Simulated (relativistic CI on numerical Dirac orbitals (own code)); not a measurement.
**Mc⁷⁴⁺: q coefficients and field-shift factors**

Calculated at this level of theory: Dirac-Coulomb-Breit CI, orbitals from a KLI potential per configuration, derivatives by finite differences, unscaled Slater integrals, QED left out (own radial code, finite nucleus).

Configurations in the expansion (outside the closed core [Ar] 3d10): 4s2.4p6.4d5, 4s2.4p6.4d4.4f, 4s2.4p4.4d7, 4s.4p6.4d6, 4s2.4p6.4d4.5s, 4p6.4d7, 4s2.4p6.4d3.5s2, 4p6.4d5.5s2. Levels of other configurations are missing.

With x = (α/α₀)² − 1 an excitation energy changes as ω = ω₀ + qx; K = 2q/ω₀ is the relative enhancement. Terms are leading LS components, so labels can repeat. The field-shift factor is F = δν/δ⟨r²⟩ for the transition from the lowest level.

Lowest level 4s2.4p6.4d5 2D_5/2.

| Level | ω₀ (cm⁻¹) | q (cm⁻¹) | K | F (GHz/fm²) |
| --- | --- | --- | --- | --- |
| 4s2.4p6.4d5 6S_5/2 | 1360053 | 1.518e+06 | 2.23 | 549 |
| 4s2.4p6.4d5 4G_7/2 | 1427322 | 1.513e+06 | 2.12 | 551 |
| 4s2.4p6.4d5 4D_3/2 | 1437242 | 1.518e+06 | 2.11 | 546 |
| 4s2.4p6.4d5 2H_11/2 | 1440479 | 1.503e+06 | 2.09 | 561 |
| 4s2.4p6.4d5 2G_9/2 | 1474217 | 1.511e+06 | 2.05 | 556 |
| 4s2.4p6.4d5 2D_5/2 | 1497768 | 1.517e+06 | 2.03 | 553 |
| 4s2.4p6.4d5 2F_7/2 | 1521027 | 1.515e+06 | 1.99 | 551 |
| 4s2.4p6.4d5 2S_1/2 | 1530956 | 1.529e+06 | 2 | 548 |
| 4s2.4p6.4d5 2D_3/2 | 1637651 | 1.53e+06 | 1.87 | 567 |
| 4s2.4p6.4d5 6S_5/2 | 2775827 | 3.036e+06 | 2.19 | 1090 |
| 4s2.4p6.4d5 4D_7/2 | 2834755 | 3.034e+06 | 2.14 | 1090 |
| 4s2.4p6.4d5 4G_11/2 | 2841742 | 3.024e+06 | 2.13 | 1110 |
| 4s2.4p6.4d5 4G_9/2 | 2851068 | 3.028e+06 | 2.12 | 1100 |
| 4s2.4p6.4d5 2I_13/2 | 2876808 | 3.017e+06 | 2.1 | 1120 |
| 4s2.4p6.4d5 4D_1/2 | 2877335 | 3.039e+06 | 2.11 | 1100 |
| 4s2.4p6.4d5 4P_3/2 | 2885110 | 3.039e+06 | 2.11 | 1100 |
| 4s2.4p6.4d5 2F_5/2 | 2892262 | 3.034e+06 | 2.1 | 1100 |
| 4s2.4p6.4d5 2H_9/2 | 2927393 | 3.032e+06 | 2.07 | 1110 |
| 4s2.4p6.4d5 2G_7/2 | 2941818 | 3.03e+06 | 2.06 | 1100 |
| 4s2.4p6.4d5 4F_5/2 | 2949583 | 3.038e+06 | 2.06 | 1110 |
| 4s2.4p6.4d5 2D_3/2 | 2949849 | 3.034e+06 | 2.06 | 1090 |
| 4s2.4p6.4d5 4P_1/2 | 2988285 | 3.04e+06 | 2.03 | 1100 |
| 4s2.4p6.4d5 2G_7/2 | 2993185 | 3.033e+06 | 2.03 | 1110 |

At this charge energies of transitions that change n are usually good to better than 1 %, and those within a shell (Δn = 0) to a few per cent.
